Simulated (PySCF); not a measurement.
C₄H₉Te, charge +1, singlet, geometry from GFN2-xTB (a state made from the parent by changing its charge) (all electrons, no relativity); WB97X/STO-3G in PySCF.

Here is a job for PySCF.
```python
from pyscf import gto, scf, dft

mol = gto.M(
    atom='''
C    -1.21496857    1.15570888   -1.63644689
C    -0.71599883   -0.14097393   -1.06652327
C     0.65826560   -0.57857170   -1.50768188
C    -1.75450443   -1.22049247   -0.96014708
Te    0.48207736    0.13130616    0.84593827
H    -2.08176034    1.52024011   -1.08859853
H    -1.53424090    0.98774796   -2.66612809
H    -0.44707509    1.92869636   -1.64115046
H     1.46570108   -0.52179477   -0.66404152
H     0.69586907   -1.63400017   -1.77949510
H     1.08461536    0.07810005   -2.26678253
H    -2.62602512   -0.87678817   -0.40637109
H    -1.36699880   -2.12279332   -0.48804040
H    -2.09487037   -1.48135303   -1.96338776
''',
    basis='sto-3g',
    charge=1,
    verbose=4,
)

mf = dft.RKS(mol)
mf.xc = 'wb97x'
mf.grids.atom_grid = (99, 590)
mf.grids.prune = None
mf.kernel()
```

**Question.** Write the output that PySCF gives for this input, abridged.

**Answer.** 
```
PySCF version 2.14.0

[INPUT] verbose = 4
[INPUT] num. atoms = 14
[INPUT] num. electrons = 84
[INPUT] charge = 1
[INPUT] spin (= nelec alpha-beta = 2S) = 0
[INPUT] symmetry False subgroup None
[INPUT] Mole.unit = angstrom
[INPUT] Symbol           X                Y                Z      unit          X                Y                Z       unit  Magmom
[INPUT]  1 C     -1.214968570000   1.155708880000  -1.636446890000 AA   -2.295957847254   2.183973262928  -3.092436439496 Bohr   0.0
[INPUT]  2 C     -0.715998830000  -0.140973930000  -1.066523270000 AA   -1.353041694209  -0.266402118404  -2.015436885776 Bohr   0.0
[INPUT]  3 C      0.658265600000  -0.578571700000  -1.507681880000 AA    1.243941701222  -1.093342056424  -2.849105836169 Bohr   0.0
[INPUT]  4 C     -1.754504430000  -1.220492470000  -0.960147080000 AA   -3.315532857036  -2.306396505394  -1.814415020501 Bohr   0.0
[INPUT]  5 Te     0.482077360000   0.131306160000   0.845938270000 AA    0.910994181253   0.248132680868   1.598591648588 Bohr   0.0
[INPUT]  6 H     -2.081760340000   1.520240110000  -1.088598530000 AA   -3.933956899581   2.872837451479  -2.057153081304 Bohr   0.0
[INPUT]  7 H     -1.534240900000   0.987747960000  -2.666128090000 AA   -2.899295110106   1.866573124498  -5.038251903110 Bohr   0.0
[INPUT]  8 H     -0.447075090000   1.928696360000  -1.641150460000 AA   -0.844849477215   3.644707897846  -3.101324898604 Bohr   0.0
[INPUT]  9 H      1.465701080000  -0.521794770000  -0.664041520000 AA    2.769773621679  -0.986049208530  -1.254856608140 Bohr   0.0
[INPUT] 10 H      0.695869070000  -1.634000170000  -1.779495100000 AA    1.315001960856  -3.087812808793  -3.362758379006 Bohr   0.0
[INPUT] 11 H      1.084615360000   0.078100050000  -2.266782530000 AA    2.049625980897   0.147587704815  -4.283598165649 Bohr   0.0
[INPUT] 12 H     -2.626025120000  -0.876788170000  -0.406371090000 AA   -4.962468273028  -1.656889510559  -0.767930065041 Bohr   0.0
[INPUT] 13 H     -1.366998800000  -2.122793320000  -0.488040400000 AA   -2.583253344609  -4.011497993856  -0.922262693723 Bohr   0.0
[INPUT] 14 H     -2.094870370000  -1.481353030000  -1.963387760000 AA   -3.958731265766  -2.799351520495  -3.710265142723 Bohr   0.0

nuclear repulsion = 446.959736814084
number of shells = 32
number of NR pGTOs = 168
number of NR cGTOs = 56
basis = sto-3g
ecp = {}

******** <class 'pyscf.dft.rks.RKS'> ********
method = RKS
initial guess = minao
damping factor = 0
level_shift factor = 0
DIIS = <class 'pyscf.scf.diis.CDIIS'>
diis_start_cycle = 1
diis_space = 8
diis_damp = 0
SCF conv_tol = 1e-09
SCF conv_tol_grad = None
SCF max_cycles = 50
direct_scf = True
direct_scf_tol = 1e-13
XC library pyscf.dft.libxc version 7.1.2
    S. Lehtola, C. Steigemann, M. J. T. Oliveira, and M. A. L. Marques,  SoftwareX 7, 1–5 (2018)
XC functionals = wb97x
    J.-D. Chai and M. Head-Gordon,  J. Chem. Phys. 128, 084106 (2008)
radial grids:
    Treutler-Ahlrichs [JCP 102, 346 (1995); DOI:10.1063/1.469408] (M4) radial grids

becke partition: Becke, JCP 88, 2547 (1988); DOI:10.1063/1.454033
pruning grids: None
grids dens level: 3
symmetrized grids: False
atomic radii adjust function: <function treutler_atomic_radii_adjust>
User specified grid scheme (99, 590)
small_rho_cutoff = 0
Set gradient conv threshold to 3.16228e-05
Initial guess from minao.
tot grids = 817744
init E= -6686.14740941631
  HOMO = -0.494766355253678  LUMO = -0.360986484984175  gap/eV = 3.64034
cycle= 1 E= -6704.78521819538  delta_E= -18.6  |g|= 0.679  |ddm|= 4.45
  HOMO = -0.347826429373407  LUMO = -0.212290088404726  gap/eV = 3.68813
cycle= 2 E= -6704.9155328824  delta_E= -0.13  |g|= 0.63  |ddm|= 2.42
  HOMO = -0.44447929527153  LUMO = -0.205906373758463  gap/eV = 6.49190
cycle= 3 E= -6705.06968936983  delta_E= -0.154  |g|= 0.0555  |ddm|= 1.03
  HOMO = -0.482521123401015  LUMO = -0.215911984899592  gap/eV = 7.25480
cycle= 4 E= -6705.07162562097  delta_E= -0.00194  |g|= 0.0254  |ddm|= 0.156
  HOMO = -0.483965323316261  LUMO = -0.216379923841696  gap/eV = 7.28137
cycle= 5 E= -6705.07203792701  delta_E= -0.000412  |g|= 0.00887  |ddm|= 0.061
  HOMO = -0.483208787319245  LUMO = -0.215549219961691  gap/eV = 7.28339
cycle= 6 E= -6705.07216209533  delta_E= -0.000124  |g|= 0.00374  |ddm|= 0.0409
  HOMO = -0.483451484800144  LUMO = -0.215817954022406  gap/eV = 7.28268
cycle= 7 E= -6705.07220286224  delta_E= -4.08e-05  |g|= 0.000955  |ddm|= 0.0349
  HOMO = -0.48362521065428  LUMO = -0.215843170239908  gap/eV = 7.28672
cycle= 8 E= -6705.07220492197  delta_E= -2.06e-06  |g|= 0.000299  |ddm|= 0.00795
  HOMO = -0.483659313757534  LUMO = -0.215852226111587  gap/eV = 7.28740
cycle= 9 E= -6705.07220502074  delta_E= -9.88e-08  |g|= 9.38e-05  |ddm|= 0.00144
  HOMO = -0.483666231388296  LUMO = -0.215859849034924  gap/eV = 7.28738
cycle= 10 E= -6705.07220503137  delta_E= -1.06e-08  |g|= 1.48e-05  |ddm|= 0.000503
  HOMO = -0.483670144630528  LUMO = -0.215863149660975  gap/eV = 7.28740
cycle= 11 E= -6705.07220503157  delta_E= -1.98e-10  |g|= 3.11e-06  |ddm|= 6.3e-05
  HOMO = -0.483669689492012  LUMO = -0.215863162564764  gap/eV = 7.28739
Extra cycle  E= -6705.07220503157  delta_E= 7.28e-12  |g|= 1.68e-06  |ddm|= 9.91e-06
converged SCF energy = -6705.07220503157
```
